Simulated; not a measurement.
Geometry optimisation, DFT PBE, scalar-relativistic, plane waves, PAW.

Input:

```yaml
crystal:
  lattice:
    - [7.53, 0.0, 0.0]
    - [-3.765, 6.521171, 0.0]
    - [0.0, 0.0, 11.0]
  atoms:
    - { symbol: B, position: [0.0, 0.0, 0.0909091] }
    - { symbol: "N", position: [0.2222222, 0.1111111, 0.0909091] }
    - { symbol: B, position: [0.0, 0.3333333, 0.0909091] }
    - { symbol: "N", position: [0.2222222, 0.4444444, 0.0909091] }
    - { symbol: B, position: [0.0, 0.6666667, 0.0909091] }
    - { symbol: "N", position: [0.2222222, 0.7777778, 0.0909091] }
    - { symbol: B, position: [0.3333333, 0.0, 0.0909091] }
    - { symbol: "N", position: [0.5555556, 0.1111111, 0.0909091] }
    - { symbol: B, position: [0.3333333, 0.3333333, 0.0909091] }
    - { symbol: "N", position: [0.5555556, 0.4444444, 0.0909091] }
    - { symbol: B, position: [0.3333333, 0.6666667, 0.0909091] }
    - { symbol: "N", position: [0.5555556, 0.7777778, 0.0909091] }
    - { symbol: B, position: [0.6666667, 0.0, 0.0909091] }
    - { symbol: "N", position: [0.8888889, 0.1111111, 0.0909091] }
    - { symbol: B, position: [0.6666667, 0.3333333, 0.0909091] }
    - { symbol: "N", position: [0.8888889, 0.4444444, 0.0909091] }
    - { symbol: B, position: [0.6666667, 0.6666667, 0.0909091] }
    - { symbol: "N", position: [0.8888889, 0.7777778, 0.0909091] }
    - { symbol: Al, position: [0.0262119, 0.967789, 0.2781818], spin: 1.0 }
magnetization:
  spin_polarized: true
basis:
  ecutwfc: 420.0
kpoints:
  mp_grid: { grid: [2, 2, 1] }
hamiltonian:
  xc: pbe
scf:
  occupations: { method: gaussian, width: 0.05 }
  lower_state_search: "off"
relax:
  f_tol: 0.03
  max_steps: 60
  adjacent_minimum: "off"
output:
  write_density: true
  write_potential: true
  elf: true
  volumetric_format: npy
```

Run as:

```bash
$ dft run input.yaml --threads 2 --pin off --max-ram 5120MiB --backend cpu --events-out ev --progress --plain --runs-dir out
```

Question: Where does it end, and by what steps?

Answer: The forces met the threshold. Limits of this set-up: coarse k mesh, slab without dipole correction. After 12 steps the energy has fallen by 0.794 eV; Al19 moved furthest, 1.32 Å. Parted: B1–Al19.

```tsv
step	energy less start (eV)	largest force component (eV/Å)	accepted
0	0.0000	2.326	yes
1	-0.4461	1.292	yes
2	-0.6404	0.465	yes
3	-0.7007	0.334	yes
4	-0.7285	0.274	yes
5	-0.7485	0.109	yes
6	-0.7600	0.099	yes
7	-0.7692	0.080	yes
8	-0.7797	0.044	yes
9	-0.7873	0.060	yes
10	-0.7909	0.138	yes
11	-0.7806	0.297	no
12	-0.7941	0.018	yes
```

```xyz
19
Lattice="7.5300 0.0000 0.0000 -3.7650 6.5212 0.0000 0.0000 0.0000 11.0000" Properties=species:S:1:pos:R:3
B 0.009 0.074 1.001
N 1.267 0.789 0.964
B -1.244 2.236 0.939
N 0.011 2.961 0.953
B -2.490 4.403 0.996
N -1.242 5.135 0.959
B 2.523 0.063 0.958
N 3.776 0.787 0.944
B 1.265 2.237 0.954
N 2.521 2.960 0.954
B 0.011 4.409 0.952
N 1.265 5.135 0.958
B 5.030 0.064 0.950
N 6.284 0.789 0.942
B 3.777 2.235 0.946
N 5.031 2.958 0.934
B 2.512 4.405 0.986
N 3.776 5.134 1.046
Al -3.641 5.188 3.727
```

Whether the end is a true minimum wasn't checked by a vibrational analysis.

Time of the run: 3 min on 2 threads of Arm Neoverse V1, with other jobs on the host, peak memory 0.91 GiB.
